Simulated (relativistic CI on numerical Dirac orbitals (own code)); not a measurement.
Line list: Forbidden lines, Hs⁷⁶⁺

These numbers are calculated, not measured: Dirac-Coulomb-Breit CI, KLI orbitals optimised for each configuration, model QED (radiative potential, 1s self-energy scaled to tabulated hydrogen-like ionisation energies), unscaled Slater integrals (own radial code, finite nucleus).

Configuration list (outside the closed core [Ar] 3d10): 4s²4p², 4s²4p4d, 4s4p³, 4s²4d², 4s²4p4f, 4p⁴, 4s4p²4d, 4s²4f², 4s4p²4f, 4p²4d², 4s²4d4f, 4s4p4d², 4p³4d, 4p²4f², 4s4p4d4f, 4p³4f, 4s4p4f², 4s²4d5s, 4s²4p5s, 4p²4d4f, 4s²4f5s, 4s²4p5p, 4s4p4d5s, 4p³5s, 4s²4p5d, 4s4p²5s, 4s4p4f5s, 4s²4p5f, 4s²4p5g, 4p²4d5s, 4s4p²5p, 4s²5s², 4p²4f5s, 4s4p²5d, 4s²4p6s, 4s4p²5f. Levels of other configurations are missing.

```
λ vac (nm)             Lower              Upper  Type   A (s⁻¹)  E lower (eV)  E upper (eV)
   0.97721  4s4p²4d ³D2 [11]   4p²4d² ³P0 [143]    E2  1.98e+10       1249.91       2518.67
   0.99026  4s4p²4d ³D2 [11]   4p²4d² ³F2 [135]    E2  1.28e+10       1249.91       2501.95
   0.99194    4s²4p² ³P0 [1]   4s4p²4d ³D2 [11]    E2  6.21e+09          0.00       1249.91
    1.0001    4s²4p² ¹D2 [3]   4s4p²4d ³G4 [44]    E2  5.29e+09        769.01       2008.78
    1.5680    4s²4p² ³P1 [2]    4s²4p² ¹S0 [19]    M1  3.88e+09        762.22       1552.93
    1.5816    4s²4p² ¹D2 [3]    4s²4p² ¹S0 [19]    E2  1.51e+09        769.01       1552.93
    1.6123    4s²4p² ³P0 [1]     4s²4p² ¹D2 [3]    E2  5.50e+08          0.00        769.01
    1.6266    4s²4p² ³P0 [1]     4s²4p² ³P1 [2]    M1  2.41e+09          0.00        762.22
    1.6429  4s²4p4d ³P°2 [8]  4s²4p4d ³F°4 [35]    E2  3.95e+08       1201.29       1955.95
    1.6478  4s²4p4d ³F°3 [9]  4s²4p4d ³F°4 [35]    E2  2.17e+08       1203.52       1955.95
    1.6478  4s²4p4d ³F°3 [9]  4s²4p4d ³F°4 [35]    M1  1.83e+09       1203.52       1955.95
```

Terms are leading LS components. Brackets give the number of a level in order of energy, since labels repeat. The list gives strong lines, with weight on those to low levels, among the lowest 400 of 1751 levels, so that lines to higher ones, which can be the strongest, are missing. Levels whose partners in the same complex of configurations lie outside the list can be far off, and so can their lines. Rates are taken at the computed energies, electric ones in the length gauge.

At this charge energies of transitions that change n are usually good to better than 1 %, and those within a shell (Δn = 0) to a few per cent.

LS names give the leading component of a level, which can be under half, so a name can repeat, a term be missing and a line seem to break the LS rules.

The calculation behind this took 4.7 s of wall time on one thread (processor not recorded).
